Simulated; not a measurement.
Species: Be2 (charge 0, singlet). SMILES: [Be].[Be]
Structure (B3LYP-D3(BJ)/def2-TZVP minimum search):
```xyz
2

Be     0.0000     0.0000    -1.3100
Be     0.0000     0.0000     1.3100
```

Quantity: vertical electron affinity (to the doublet state of charge -1; a negative value means that the extra electron is unbound and the number depends on the basis; each state is the SCF solution reached for its spin; for the doublet the Hartree-Fock reference is unstable and T1 is 0.038; for the singlet the Hartree-Fock reference is unstable and T1 is 0.026), in eV. Cores are frozen in the correlated levels unless marked. Open shells are spin-unrestricted. No spin-orbit coupling. Non-relativistic. Anions need diffuse functions: def2-D sets add few. 

| level | program | vertical electron affinity (eV) |
|---|---|---|
| PBE/def2-TZVPD | unnamed code | 0.59 |
| r2SCAN/def2-TZVPD | unnamed code | 0.66 |
| BHLYP/def2-TZVPD | unnamed code | 0.44 |
| wB97X-V/def2-TZVPD | unnamed code | 0.51 |
| wB97X/def2-TZVPD | unnamed code | 0.55 |
| CCSD(T)/def2-QZVPPD | unnamed code | 0.22 |
